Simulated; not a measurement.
Ionisation ladder of gallium, from Ga I to Ga XXII. Each ion is in the ground configuration listed by NIST, and IE = E(next ion) - E(this ion). Calculated with a radial shooting solver on a logarithmic mesh with Libxc functionals: Dirac Kohn-Sham, relativistic LDA (MacDonald-Vosko exchange, VWN5 correlation), spin-unpolarised, spherical densities, finite nucleus; open shells fill j = l - 1/2 first; Fermi nuclear charge, rms radius 3.9973 fm.

| species | configuration | E (hartree) | IE, Delta-SCF (eV) | <r> HOMO (bohr) | IE, NIST (eV) | kind | error (eV) |
|---|---|---|---|---|---|---|---|
| Ga I | [Ar] 3d10 4s2 4p1 | -1939.44601 | 5.966 | 3.34 | 5.999 | exp. | -0.033 |
| Ga II | [Ar] 3d10 4s2 | -1939.22676 | 21.473 | 2.21 | 20.515 | exp. | +0.958 |
| Ga III | [Ar] 3d10 4s1 | -1938.43763 | 31.560 | 2.06 | 30.726 | exp. | +0.834 |
| Ga IV | [Ar] 3d10 | -1937.27782 | 64.049 | 0.789 | 63.24 | exp. | +0.808 |
| Ga V | [Ar] 3d9 | -1934.92407 | 88.469 | 0.745 | 86.0 | semi-emp. | +2.459 |
| Ga VI | [Ar] 3d8 | -1931.67291 | 115.21 | 0.709 | 113 | theory | +2.5 |
| Ga VII | [Ar] 3d7 | -1927.43890 | 144.09 | 0.679 | 141 | theory | +3.3 |
| Ga VIII | [Ar] 3d6 | -1922.14367 | 174.96 | 0.652 | 170 | theory | +5.1 |
| Ga IX | [Ar] 3d5 | -1915.71389 | 207.73 | 0.628 | 211 | theory | -3.3 |
| Ga X | [Ar] 3d4 | -1908.08005 | 243.08 | 0.605 | 244 | theory | -0.9 |
| Ga XI | [Ar] 3d3 | -1899.14693 | 279.51 | 0.586 | 280 | theory | -0.5 |
| Ga XII | [Ar] 3d2 | -1888.87521 | 317.63 | 0.568 | 319 | theory | -1.4 |
| Ga XIII | [Ar] 3d1 | -1877.20267 | 357.39 | 0.552 | 356 | theory | +1.4 |
| Ga XIV | [Ar] | -1864.06900 | 471.60 | 0.578 | 471 | semi-emp. | +0.4 |
| Ga XV | [Ne] 3s2 3p5 | -1846.73792 | 510.80 | 0.569 | 508.8 | semi-emp. | +2.0 |
| Ga XVI | [Ne] 3s2 3p4 | -1827.96643 | 550.78 | 0.561 | 548 | semi-emp. | +2.5 |
| Ga XVII | [Ne] 3s2 3p3 | -1807.72564 | 591.49 | 0.553 | 600 | semi-emp. | -8.3 |
| Ga XVIII | [Ne] 3s2 3p2 | -1785.98881 | 639.00 | 0.539 | 640 | semi-emp. | -1.0 |
| Ga XIX | [Ne] 3s2 3p1 | -1762.50594 | 681.27 | 0.532 | 677 | semi-emp. | +4.3 |
| Ga XX | [Ne] 3s2 | -1737.46955 | 766.58 | 0.540 | 766 | semi-emp. | +0.9 |
| Ga XXI | [Ne] 3s1 | -1709.29813 | 806.14 | 0.534 | 807.31 | semi-emp. | -1.2 |
| Ga XXII | [Ne] | -1679.67320 | 2008.5 | 0.188 | 2010 | semi-emp. | -1.5 |

Reference values: NIST Atomic Spectra Database (exp. = measured, semi-emp. = semi-empirical, theory = theoretical value adopted there). Errors are taken from the NIST values before rounding. The ionisation energy per charge of the ion left behind rises most, in proportion, at Ga XXII ([Ne]), from 38.387 to 91.295 eV. Against the entries that are not theoretical the mean signed error is +0.8 % and the largest +4.7 %. Spin polarisation and multiplet splitting are left out, so open shells lie too high by an amount that depends on their filling.

Beside tabulated values, note that spin-unpolarised runs miss the spin-polarisation part of the exchange energy of open shells.

Cost: 23 timed runs behind this took 0.03 to 2.8 s of wall time each (median 0.06 s), on one thread (processor not recorded).
